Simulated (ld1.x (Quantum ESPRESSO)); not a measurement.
Building the PAW potential for Se (BLYP, scalar-relativistic).

Se, PAW, made with ld1.x (Quantum ESPRESSO) 7.5 (BLYP, scalar-relativistic). Core [Ar], reference 3d10 4s2 4p2 (charge +2). Waves: 4s (bound): rcut 1.30, rcutus 1.55 bohr; 4s channel at -2.45 Ry: rcut 1.30, rcutus 1.55 bohr; 4p (bound): rcut 1.30, rcutus 1.80 bohr; 4p channel at 0.9 Ry: rcut 1.30, rcutus 1.80 bohr; 3d (bound): rcut 0.40, rcutus 0.50 bohr; 3d channel at -3.95 Ry: rcut 0.40, rcutus 0.50 bohr. Local part: all-electron potential smoothed inside 0.65 bohr (lloc = -1). Core correction: a·sin(br)/r model core, default radius (core density twice the valence density). Augmentation charge: PSQ, radius 0.45 bohr.

Task: Does the generator finish with these settings?

Result: Yes, a potential is produced and its reference levels are reproduced.

Task: Does the potential have ghost states?

Result: Ghost states, extra bound levels that the all-electron valence spectrum of the same l lacks: s at -1508.5 eV, p at -130.8 eV. A true bound ghost makes a file unfit for plane-wave use.

Task: Is the overlap operator S = 1 + Σ q|β⟩⟨β| positive definite (Bessel basis up to 400 Ry)?

Result: Yes: its lowest eigenvalue is 0.10 (s channel).

Task: Tests: 3d10 4s2 4p4; 3d10 4s2 4p3; 3d10 4s2 4p1; 3d10 4s2 4p3.5; 3d9 4s2 4p5; 3d10 4s2 4p0; 3d10 4s1 4p4. Which has the largest error in its energy relative to the reference configuration, and how large is it?

Result: 3d9 4s2 4p5, with -378 meV (all-electron minus pseudo) on +20.77 eV.

The run behind this needed 1.6 s of wall time on one thread (processor not recorded).
